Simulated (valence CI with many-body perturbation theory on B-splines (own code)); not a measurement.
Bh XXV: calculated level list

Level of theory: configuration interaction combined with many-body perturbation theory (CI+MBPT): five valence electrons over a frozen Dirac-Fock core [Xe] 4f14 5d10, radial functions for each j: 7 s, 7 p, 7 d, 7 f, 4 g, 2 h, with the one-electron correlation potential Σ1 (screened to all orders), the two-electron term Σ2, the three-electron term Σ3, Breit, model QED; selected single and double excitations, second order for the rest, scaled by the run's own slope (own B-spline code, finite nucleus).

No measured spectrum was set against this ion. As an estimate, terms of the open shell hold to a few per cent of their energy, and close levels can change places; configurations with another count of f electrons can be misplaced by thousands of cm⁻¹. Core correlation moves these levels by up to 14000 cm⁻¹, and in measured spectra 5 to 20 % of such shifts remained as error; rates that hang on mixing are uncertain with them. Among the levels kept, up to 340 cm⁻¹ of a level comes from second order outside the variational space, and about a tenth of that is noise between levels of different J, which matters for small intervals. The start configuration was taken from a lighter ion of the sequence.

Levels 1 to 45 of 52, with energies above the lowest level, (5f5/2^3 6s^2) J=9/2. "Leading %" is the weight of the configuration and term that name the level; weights of strongly mixed levels are sums over their largest components and can fall short. In the jj column 3d3/2^4 stands for four electrons in 3d with j = 3/2.

| No. | Configuration | Term | J | E (cm⁻¹) | Leading % | Second component | g | Leading jj |
| --- | --- | --- | --- | --- | --- | --- | --- | --- |
| 1 | 5f³6s² | ⁴I° | 9/2 | 0.0 | 65 | 28 % 5f³6s² ²H° | 0.801 | 5f5/2^3 6s^2 (94 %) |
| 2 | 5f³6s² | ²D° | 3/2 | 22488 | 40 | 38 % 5f³6s² ⁴F° | 0.779 | 5f5/2^3 6s^2 (94 %) |
| 3 | 5f³6s² | ⁴G° | 5/2 | 37055 | 47 | 29 % 5f³6s² ²F° | 0.783 | 5f5/2^3 6s^2 (90 %) |
| 4 | 5f³6s² | ⁴I° | 11/2 | 40252 | 88 | 10 % 5f³6s² ²H° | 0.977 | 5f5/2^2 5f7/2 6s^2 (97 %) |
| 5 | 5f³6s² | ²G° | 9/2 | 53787 | 35 | 25 % 5f³6s² ⁴I° | 1.005 | 5f5/2^2 5f7/2 6s^2 (94 %) |
| 6 | 5f³6s² | ⁴I° | 13/2 | 60269 | 48 | 43 % 5f³6s² ²K° | 1.027 | 5f5/2^2 5f7/2 6s^2 (84 %) |
| 7 | 5f³6s² | ⁴F° | 5/2 | 60884 | 65 | 17 % 5f³6s² ²D° | 0.982 | 5f5/2^2 5f7/2 6s^2 (96 %) |
| 8 | 5f⁴6s | ⁶I | 7/2 | 60929 | 60 | 31 % 5f⁴6s ⁴H | 0.558 | 5f5/2^4 6s (80 %) |
| 9 | 5f³6s² | ⁴S° | 3/2 | 61124 | 40 | 29 % 5f³6s² ⁴F° | 1.324 | 5f5/2^2 5f7/2 6s^2 (96 %) |
| 10 | 5f³6s² | ²G° | 7/2 | 63236 | 50 | 26 % 5f³6s² ⁴F° | 1.001 | 5f5/2^2 5f7/2 6s^2 (97 %) |
| 11 | 5f³6s² | ⁴G° | 7/2 | 71830 | 59 | 24 % 5f³6s² ⁴F° | 1.068 | 5f5/2^2 5f7/2 6s^2 (92 %) |
| 12 | 5f³6s² | ²K° | 15/2 | 72450 | 43 | 34 % 5f³6s² ²L° | 1.049 | 5f5/2^2 5f7/2 6s^2 (87 %) |
| 13 | 5f⁴6s | ⁶I | 9/2 | 72851 | 42 | 23 % 5f⁴6s ⁴H | 0.909 | 5f5/2^4 6s (74 %) |
| 14 | 5f³6s² | ⁴D° | 1/2 | 80091 | 60 | 39 % 5f³6s² ²P° | 0.257 | 5f5/2^2 5f7/2 6s^2 (97 %) |
| 15 | 5f³6s² | ⁴D° | 5/2 | 80121 | 40 | 33 % 5f³6s² ²D° | 1.122 | 5f5/2^2 5f7/2 6s^2 (94 %) |
| 16 | 5f³6s² | ⁴D° | 3/2 | 80174 | 44 | 33 % 5f³6s² ²D° | 1.061 | 5f5/2^2 5f7/2 6s^2 (91 %) |
| 17 | 5f³6s² | ²H° | 11/2 | 81271 | 41 | 39 % 5f³6s² ²I° | 1.054 | 5f5/2^2 5f7/2 6s^2 (92 %) |
| 18 | 5f⁴6s | ⁴F | 3/2 | 84143 | 39 | 20 % 5f⁴6s ⁶G | 0.581 | 5f5/2^4 6s (90 %) |
| 19 | 5f³6s² | ²H° | 9/2 | 86915 | 29 | 27 % 5f³6s² ⁴G° | 1.111 | 5f5/2^2 5f7/2 6s^2 (74 %) |
| 20 | 5f⁴6s | ⁴F | 5/2 | 88173 | 23 | 18 % 5f⁴6s ⁴D | 1.178 | 5f5/2^4 6s (87 %) |
| 21 | 5f³6s² | ⁴I° | 13/2 | 92801 | 50 | 44 % 5f³6s² ²K° | 1.027 | 5f5/2 5f7/2^2 6s^2 (86 %) |
| 22 | 5f⁴6s | ⁶I | 11/2 | 99085 | 70 | 14 % 5f⁴6s ⁴H | 1.039 | 5f5/2^3 5f7/2 6s (83 %) |
| 23 | 5f⁴6s | ⁶I | 9/2 | 103740 | 41 | 14 % 5f⁴6s ²H | 0.949 | 5f5/2^3 5f7/2 6s (67 %) |
| 24 | 5f³6s² | ²H° | 9/2 | 103800 | 40 | 25 % 5f³6s² ⁴F° | 1.074 | 5f5/2 5f7/2^2 6s^2 (93 %) |
| 25 | 5f³6s² | ⁴F° | 7/2 | 106450 | 45 | 42 % 5f³6s² ²G° | 1.068 | 5f5/2 5f7/2^2 6s^2 (94 %) |
| 26 | 5f³6s² | ⁴I° | 15/2 | 106520 | 51 | 46 % 5f³6s² ²L° | 1.075 | 5f5/2 5f7/2^2 6s^2 (74 %) |
| 27 | 5f⁴6s | ⁶F | 1/2 | 107640 | 71 | 26 % 5f⁴6s ⁴D | -0.437 | 5f5/2^3 5f7/2 6s (93 %) |
| 28 | 5f³6s² | ²H° | 11/2 | 108590 | 68 | 12 % 5f³6s² ⁴G° | 1.083 | 5f5/2 5f7/2^2 6s^2 (88 %) |
| 29 | 5f³6s² | ⁴S° | 3/2 | 110220 | 34 | 31 % 5f³6s² ²D° | 1.259 | 5f5/2 5f7/2^2 6s^2 (94 %) |
| 30 | 5f⁴6s | ⁴G | 7/2 | 111190 | 28 | 18 % 5f⁴6s ⁶I | 0.971 | 5f5/2^3 5f7/2 6s (82 %) |
| 31 | 5f⁴6s | ⁶F | 3/2 | 112850 | 40 | 28 % 5f⁴6s ⁶G | 0.723 | 5f5/2^3 5f7/2 6s (91 %) |
| 32 | 5f⁴6s | ⁶I | 13/2 | 112940 | 50 | 26 % 5f⁴6s ⁴K | 1.073 | 5f5/2^3 5f7/2 6s (72 %) |
| 33 | 5f⁴6s | ⁶G | 5/2 | 115710 | 44 | 24 % 5f⁴6s ⁴G | 0.904 | 5f5/2^3 5f7/2 6s (93 %) |
| 34 | 5f³6s² | ⁴D° | 7/2 | 117710 | 70 | 16 % 5f³6s² ²F° | 1.311 | 5f5/2^2 5f7/2 6s^2 (52 %) |
| 35 | 5f³6s² | ²D° | 5/2 | 117740 | 70 | 18 % 5f³6s² ⁴F° | 1.181 | 5f5/2 5f7/2^2 6s^2 (95 %) |
| 36 | 5f³6s² | ²H° | 9/2 | 119610 | 47 | 30 % 5f³6s² ⁴G° | 1.065 | 5f5/2 5f7/2^2 6s^2 (85 %) |
| 37 | 5f⁴6s | ⁴K | 15/2 | 119820 | 33 | 24 % 5f⁴6s ⁶I | 1.078 | 5f5/2^3 5f7/2 6s (81 %) |
| 38 | 5f⁴6s | ⁶F | 7/2 | 120010 | 39 | 22 % 5f⁴6s ⁴F | 1.279 | 5f5/2^3 5f7/2 6s (87 %) |
| 39 | 5f⁴6s | ⁴I | 9/2 | 120370 | 44 | 14 % 5f⁴6s ⁴G | 1.008 | 5f5/2^3 5f7/2 6s (96 %) |
| 40 | 5f⁴6s | ⁶S | 5/2 | 122040 | 32 | 27 % 5f⁴6s ⁴P | 1.533 | 5f5/2^3 5f7/2 6s (85 %) |
| 41 | 5f³6s² | ²P° | 1/2 | 123110 | 60 | 39 % 5f³6s² ⁴D° | 0.401 | 5f5/2 5f7/2^2 6s^2 (97 %) |
| 42 | 5f⁴6s | ⁴P | 1/2 | 123110 | 43 | 40 % 5f⁴6s ⁶D | 2.684 | 5f5/2^4 6s (81 %) |
| 43 | 5f⁴6s | ⁴K | 11/2 | 123380 | 48 | 27 % 5f⁴6s ⁴I | 0.901 | 5f5/2^3 5f7/2 6s (91 %) |
| 44 | 5f³6s² | ⁴G° | 11/2 | 123630 | 40 | 33 % 5f³6s² ²I° | 1.107 | 5f5/2 5f7/2^2 6s^2 (93 %) |
| 45 | 5f⁴6s | ⁴K | 17/2 | 126200 | 31 | 20 % 5f⁴6s ²L | 1.111 | 5f5/2^3 5f7/2 6s (83 %) |

Where two levels of one J and parity lie close, their mixing, g and order are uncertain.

The ionisation energy to 5f²6s² ³H4 of the next ion comes out as 592.27 eV. All 52 levels together are meant to be complete up to 132430 cm⁻¹.

The run behind this needed 24 min on one thread of Intel Xeon at 2.3 GHz. The host was shared, so the time is rough.
